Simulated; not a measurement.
Species: No LXX. Configuration: [Ar] 3d10 4s2 4p3.

All-electron calculation, scalar-relativistic Kohn-Sham, SCAN, spin-polarised, spherical densities, finite nucleus; open shells are filled with parallel spins first (spin-orbit coupling, left out, can overturn this in heavy ions); meta-GGA in the generalised Kohn-Sham scheme; Fermi nuclear charge, rms radius 5.9 fm (estimated from 0.836 A^(1/3) + 0.57 fm). Program: a radial shooting solver on a logarithmic mesh with Libxc functionals.

Energy parts (eV):
part                       energy
total                  -876113.97
kinetic                1108562.23
electron-nucleus      -2105837.52
Hartree                 131732.57
exchange-correlation    -10571.24

Orbitals (lengths in bohr, moments of r in powers of bohr):
\begin{tabular}{lrrrr}
orbital & occ. & eigenvalue (eV) & <1/r> & <r^2> \\ \hline
1s up & 1 & -154668.5 & 149.8 & 0.0001927 \\
1s down & 1 & -154663.0 & 149.8 & 0.0001927 \\
2s up & 1 & -33808.39 & 35.48 & 0.002826 \\
2s down & 1 & -33804.73 & 35.48 & 0.002826 \\
2p up & 3 & -27832.68 & 27.68 & 0.002692 \\
2p down & 3 & -27827.33 & 27.68 & 0.002692 \\
3s up & 1 & -11959.74 & 13.14 & 0.01765 \\
3s down & 1 & -11955.28 & 13.13 & 0.01765 \\
3p up & 3 & -10309.23 & 11.01 & 0.01957 \\
3p down & 3 & -10304.05 & 11.00 & 0.01956 \\
3d up & 5 & -9151.729 & 10.06 & 0.01625 \\
3d down & 5 & -9145.400 & 10.06 & 0.01623 \\
4s up & 1 & -5847.571 & 6.360 & 0.06831 \\
4s down & 1 & -5815.465 & 6.374 & 0.06818 \\
4p up & 3 & -5232.207 & 5.582 & 0.07705 \\
\end{tabular}

The highest occupied level is 4p up at -5232.2 eV. The spin density at the nucleus is -61.9 e/bohr^3 (1s -232.3, 2s 162.2, 3s 440.5, 4s -432.3). Summed over all electrons, <r^2> = 0.7049 bohr^2, which gives a Langevin (diamagnetic) susceptibility term of -0.558 x 10^-6 cm^3/mol. For comparison, the ionisation energy in NIST's Atomic Spectra Database is 5110 eV (theoretical). In exact Kohn-Sham theory the highest level is minus the ionisation energy, but local and semilocal functionals leave it too shallow, through self-interaction and a potential that decays too fast; potentials with the right tail come closer.

Empty levels of this run are not shown, since the potential may be unsettled where no density lies.

The run behind this took 0.26 s (wall time) on one thread (processor not recorded).
